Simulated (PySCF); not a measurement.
PySCF was given this input:
```python
from pyscf import gto, scf, cc

mol = gto.Mole()
mol.atom = '''
    F    -0.91618110    1.15238538   -0.29155080
    C    -0.46839157    0.05873261    0.32814171
    F    -1.11356005   -0.98802538   -0.19018830
    Cl    1.28015243   -0.11536838    0.05662272
    H    -0.68457158    0.12962689    1.40421534
'''
mol.basis = 'cc-pvdz'
mol.verbose = 4
mol.max_memory = 1800
mol.build()

mf = scf.RHF(mol)
mf.kernel()

mycc = cc.CCSD(mf, frozen=8)
mycc.kernel()
print('E(CCSD) = %.10f' % mycc.e_tot)
```

Problem. Predict the SCF-reference HOMO energy from PySCF with CCSD/cc-pVDZ.

Solution. -13.10 eV

Problem. Give the SCF-reference HOMO-LUMO gap at the level CCSD/cc-pVDZ.

Solution. 17.63 eV

Problem. Predict the SCF-reference Mulliken (on the basis functions themselves) charges in atom order from CCSD/cc-pVDZ.

Solution. F1 -0.26, C2 0.56, F3 -0.26, Cl4 -0.13, H5 0.09

Problem. Predict the SCF-reference dipole moment from CCSD/cc-pVDZ.

Solution. 1.72 D
